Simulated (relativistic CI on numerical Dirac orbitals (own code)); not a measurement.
# What each ingredient does to the levels of Pa59+

Base calculation: Dirac-Coulomb-Breit CI, KLI orbitals optimised for each configuration, a model potential for QED, unscaled Slater integrals.

Configuration list (outside the closed core [Ar] 3d10): 4s2.4p2, 4s.4p3, 4s2.4p.4d, 4p4, 4s2.4d2, 4s2.4p.4f, 4s.4p2.4d, 4s2.4f2, 4s.4p2.4f, 4p2.4d2, 4s2.4d.4f, 4p3.4d, 4s.4p.4d2, 4p2.4f2, 4p3.4f, 4s.4p.4d.4f. Levels of other configurations are missing.

Variants: (1) valence Slater integrals scaled by 0.9; (2) Breit term removed; (3) configuration mixing switched off. Shifts of the energy above 4s2.4p2 3P_0, in eV, for the lowest level and the first level of each name with at least 55 % of one term (blank where a level changes its place among those of its configuration and J or its character, or is not in the variant):

```csv
Level,Base,Δ(1),Δ(2),Δ(3)
4s2.4p2 3P_0,0.000,0.000,0.000,0.000
4s2.4p2 3P_1,287.217,+0.798,+2.953,+0.235
4s2.4p2 1D_2,293.016,+0.246,+3.065,+0.624
4s2.4p.4d 3F°_2,501.813,+1.560,+3.937,-0.137
4s2.4p2 3P_2,584.736,+0.748,+5.897,+1.710
4s2.4p2 1S_0,597.321,-0.449,+5.765,+2.354
4s.4p3 3D°_3,724.985,+1.475,+3.647,+1.817
4s.4p3 3P°_0,732.816,+0.874,+3.362,+3.546
4s.4p3 1D°_2,745.833,-0.161,+3.676,+5.778
4s2.4p.4f 3G_3,806.786,+0.951,+5.780,+1.062
4s2.4p.4d 3P°_0,814.626,-0.354,+6.508,-2.633
4s2.4p.4d 3F°_4,857.225,+1.636,+8.009,+0.394
4s2.4p.4d 3D°_3,881.854,-0.958,+7.903,-0.331
4s2.4p.4d 1P°_1,886.177,-1.260,+7.741,+0.387
```

At this charge energies of transitions that change n are usually good to better than 1 %, and those within a shell (Δn = 0) to a few per cent.

Ionisation energy from the two ground configurations alone: base 4076.47 eV; Breit term removed 4083.52 eV. The NIST ASD value (theoretical) is 4077 eV.

LS names give the leading component of a level, which can be under half, so a name can repeat, a term be missing and a line seem to break the LS rules.

Run times: 4 timed runs behind this took 1.2 to 1.8 s of wall time each, on one thread (processor not recorded).
